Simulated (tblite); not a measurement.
Species: C7H16BN.
Numbering: `[CH3:1][CH2:2][CH2:3][B:4]([CH3:5])[N:6]=[C:7]([CH3:8])[CH3:9]` (hydrogens: H10, H11, H12 on C1; H13, H14 on C2; H15, H16 on C3; H17, H18, H19 on C5; H20, H21, H22 on C8; H23, H24, H25 on C9)

Computed with GFN2-xTB (tblite), gas phase: L-BFGS steps from a force-field or distance-geometry start until the largest atomic force falls under 0.01 eV/Å.

Step 38: E = -743.2789 eV
```
atom  x, y, z in Å  |  force x, y, z in eV/Å
C1     -3.4084    1.2249   -0.7694    0.095  -0.069   0.039
C2     -2.0016    0.6350   -0.8381    0.169  -0.162   0.062
C3     -1.6229   -0.0412    0.4838    0.054  -0.115   0.098
B4     -0.1924   -0.7556    0.7002   -0.105   0.108   0.123
C5     -0.0568   -1.9283    1.7960   -0.089   0.183  -0.116
N6      0.9453   -0.2696    0.1822   -0.044   0.049   0.007
C7      2.0690    0.0539   -0.2453   -0.108   0.049   0.014
C8      2.8090    1.2263    0.3462   -0.039  -0.043  -0.038
C9      2.6888   -0.7032   -1.3838    0.016   0.065   0.025
H10    -3.4506    2.0215   -0.0297   -0.027   0.029  -0.034
H11    -3.7105    1.6163   -1.7369    0.007   0.101  -0.019
H12    -4.1225    0.4554   -0.4822   -0.012  -0.004   0.013
H13    -1.2815    1.4156   -1.0896    0.020   0.031   0.048
H14    -1.9725   -0.1027   -1.6412    0.037  -0.073  -0.044
H15    -1.6500    0.7180    1.2765   -0.113  -0.039  -0.063
H16    -2.4171   -0.7548    0.7141   -0.005  -0.011   0.069
H17    -0.8428   -1.8318    2.5317   -0.138  -0.022   0.204
H18    -0.1550   -2.9180    1.3598    0.001  -0.004  -0.135
H19     0.8953   -1.9007    2.3175    0.052   0.008  -0.021
H20     3.8733    1.0354    0.4691   -0.041  -0.115  -0.080
H21     2.3772    1.4807    1.3134    0.018   0.019  -0.096
H22     2.6928    2.0782   -0.3274    0.036  -0.033   0.071
H23     3.2524   -0.0464   -2.0402    0.007  -0.033  -0.038
H24     1.9134   -1.2332   -1.9327    0.048   0.086  -0.070
H25     3.3573   -1.4515   -0.9646    0.164  -0.004  -0.018
```

Step 39: E = -743.2901 eV
```
atom  x, y, z in Å  |  force x, y, z in eV/Å
C1     -3.3947    1.2238   -0.7769    0.003  -0.028   0.012
C2     -1.9915    0.6276   -0.8344    0.122  -0.128   0.032
C3     -1.6228   -0.0538    0.4839    0.068  -0.113   0.119
B4     -0.1944   -0.7638    0.7039    0.066   0.055   0.126
C5     -0.0606   -1.9152    1.8223   -0.162   0.071   0.002
N6      0.9478   -0.2989    0.1720   -0.257   0.023   0.021
C7      2.0599    0.0481   -0.2631    0.003   0.039   0.030
C8      2.7975    1.2084    0.3528    0.051   0.015  -0.037
C9      2.6857   -0.6822   -1.4146    0.028   0.042   0.003
H10    -3.4463    2.0218   -0.0410    0.010   0.062   0.003
H11    -3.6898    1.6152   -1.7466    0.033   0.110  -0.039
H12    -4.1216    0.4647   -0.4977    0.003  -0.068   0.033
H13    -1.2671    1.4050   -1.0783    0.045   0.059   0.028
H14    -1.9642   -0.1065   -1.6385    0.058  -0.111  -0.091
H15    -1.6487    0.7000    1.2792   -0.135   0.018  -0.017
H16    -2.4203   -0.7642    0.7081   -0.007  -0.044   0.079
H17    -0.8394   -1.7834    2.5679   -0.040  -0.060   0.084
H18    -0.1818   -2.9175    1.4117   -0.005   0.115  -0.081
H19     0.8955   -1.8979    2.3420    0.005   0.032  -0.094
H20     3.8575    1.0045    0.4991   -0.055  -0.124  -0.109
H21     2.3528    1.4503    1.3148   -0.029   0.040  -0.023
H22     2.7113    2.0790   -0.3018    0.006  -0.084   0.039
H23     3.2210   -0.0020   -2.0683    0.053   0.015  -0.065
H24     1.9207   -1.2205   -1.9680    0.006   0.050  -0.053
H25     3.3826   -1.4184   -1.0194    0.129   0.014  -0.003
```

Step 40: E = -743.2988 eV
```
atom  x, y, z in Å  |  force x, y, z in eV/Å
C1     -3.3848    1.2223   -0.7812   -0.056   0.011  -0.010
C2     -1.9823    0.6212   -0.8329    0.046  -0.073  -0.011
C3     -1.6210   -0.0632    0.4840    0.041  -0.066   0.121
B4     -0.1948   -0.7659    0.7132    0.051  -0.027   0.147
C5     -0.0651   -1.9046    1.8433   -0.071   0.035   0.081
N6      0.9453   -0.3174    0.1681   -0.067   0.092  -0.116
C7      2.0509    0.0448   -0.2753   -0.023  -0.035   0.067
C8      2.7890    1.1958    0.3558    0.025   0.021   0.012
C9      2.6851   -0.6685   -1.4349   -0.025   0.050  -0.005
H10    -3.4449    2.0229   -0.0485    0.056   0.051   0.020
H11    -3.6775    1.6169   -1.7515    0.066   0.086  -0.036
H12    -4.1204    0.4698   -0.5066    0.027  -0.098   0.036
H13    -1.2577    1.4001   -1.0726    0.049   0.033   0.025
H14    -1.9576   -0.1105   -1.6391    0.078  -0.107  -0.092
H15    -1.6498    0.6897    1.2774   -0.147   0.067   0.037
H16    -2.4213   -0.7700    0.7049   -0.015  -0.080   0.081
H17    -0.8362   -1.7551    2.5950   -0.018  -0.079   0.050
H18    -0.1982   -2.9079    1.4404   -0.047   0.091  -0.078
H19     0.8972   -1.9035    2.3583   -0.073   0.078  -0.142
H20     3.8431    0.9801    0.5159   -0.002  -0.132  -0.115
H21     2.3355    1.4310    1.3144   -0.047   0.042   0.018
H22     2.7214    2.0770   -0.2830   -0.007  -0.059  -0.033
H23     3.2024    0.0256   -2.0881    0.063   0.049  -0.053
H24     1.9289   -1.2134   -1.9945   -0.001   0.032  -0.016
H25     3.4017   -1.3930   -1.0535    0.098   0.016   0.014
```

Step 41: E = -743.3075 eV
```
atom  x, y, z in Å  |  force x, y, z in eV/Å
C1     -3.3767    1.2208   -0.7849   -0.055   0.026  -0.030
C2     -1.9730    0.6132   -0.8315   -0.044  -0.015  -0.011
C3     -1.6199   -0.0735    0.4878   -0.024   0.014   0.073
B4     -0.1955   -0.7679    0.7226    0.132  -0.018   0.078
C5     -0.0709   -1.8948    1.8603   -0.008  -0.005   0.133
N6      0.9412   -0.3272    0.1608   -0.201   0.002  -0.071
C7      2.0419    0.0416   -0.2848    0.115  -0.009   0.013
C8      2.7823    1.1843    0.3574    0.012   0.019   0.057
C9      2.6837   -0.6555   -1.4510    0.001   0.034  -0.047
H10    -3.4431    2.0259   -0.0553    0.096  -0.005   0.012
H11    -3.6626    1.6200   -1.7569    0.080   0.044  -0.011
H12    -4.1196    0.4722   -0.5144    0.068  -0.077   0.021
H13    -1.2477    1.3963   -1.0652    0.017  -0.049   0.027
H14    -1.9500   -0.1186   -1.6403    0.093  -0.045  -0.039
H15    -1.6539    0.6804    1.2793   -0.153   0.084   0.055
H16    -2.4220   -0.7793    0.7067   -0.004  -0.081   0.064
H17    -0.8349   -1.7288    2.6179    0.012  -0.110   0.004
H18    -0.2130   -2.8994    1.4630   -0.087   0.092  -0.055
H19     0.8959   -1.9050    2.3690   -0.093   0.101  -0.145
H20     3.8307    0.9539    0.5272    0.042  -0.125  -0.111
H21     2.3217    1.4145    1.3127   -0.056   0.048   0.062
H22     2.7316    2.0741   -0.2678   -0.012  -0.036  -0.096
H23     3.1869    0.0508   -2.1041    0.049   0.060  -0.015
H24     1.9360   -1.2048   -2.0183    0.003   0.007   0.025
H25     3.4201   -1.3690   -1.0811    0.021   0.045   0.008
```

**Question.** Estimate the geometry and energy of step 42. (The exact step hangs on the optimiser's Hessian estimate; all steps are aligned on step 41, rigid shifts and turns removed.)

**Answer.** E = -743.3167 eV, largest force 0.190 eV/Å
```
atom  x, y, z in Å  |  force x, y, z in eV/Å
C1     -3.3707    1.2189   -0.7876   -0.011   0.016  -0.036
C2     -1.9651    0.6044   -0.8294   -0.120   0.045  -0.012
C3     -1.6198   -0.0818    0.4942   -0.101   0.086   0.004
B4     -0.1940   -0.7677    0.7325   -0.006  -0.009   0.059
C5     -0.0777   -1.8860    1.8736    0.073  -0.061   0.089
N6      0.9343   -0.3346    0.1536    0.073   0.058  -0.166
C7      2.0361    0.0402   -0.2907   -0.023  -0.075   0.019
C8      2.7778    1.1761    0.3582   -0.020   0.000   0.069
C9      2.6839   -0.6447   -1.4618   -0.006   0.001  -0.048
H10    -3.4402    2.0277   -0.0604    0.126  -0.058   0.008
H11    -3.6493    1.6241   -1.7603    0.082  -0.002   0.002
H12    -4.1190    0.4729   -0.5195    0.103  -0.044  -0.003
H13    -1.2383    1.3918   -1.0563   -0.027  -0.131   0.025
H14    -1.9411   -0.1280   -1.6415    0.097   0.030   0.039
H15    -1.6637    0.6762    1.2814   -0.141   0.071   0.063
H16    -2.4226   -0.7890    0.7106    0.025  -0.066   0.048
H17    -0.8352   -1.7129    2.6342   -0.006  -0.113   0.019
H18    -0.2257   -2.8891    1.4742   -0.106   0.084  -0.027
H19     0.8932   -1.9018    2.3713   -0.065   0.090  -0.089
H20     3.8203    0.9278    0.5291    0.089  -0.093  -0.077
H21     2.3121    1.4059    1.3099   -0.050   0.043   0.114
H22     2.7398    2.0713   -0.2574   -0.006  -0.013  -0.150
H23     3.1772    0.0685   -2.1141    0.050   0.101  -0.011
H24     1.9417   -1.1966   -2.0344    0.012  -0.016   0.054
H25     3.4350   -1.3493   -1.1003   -0.041   0.055   0.007
```

The energy changes by -0.0091 eV. The first-order estimate −F·Δx gives -0.0130 eV and the mean of the old and new forces, exact on a quadratic surface, -0.0091 eV. The step makes an angle of 73° with the force vector and moves no atom by more than 0.031 Å.

The cost below is that of the whole relaxation. The run took 2.2 s on one thread of an Arm Neoverse N1, shared host with 64 logical CPUs at a one-minute load of 62.
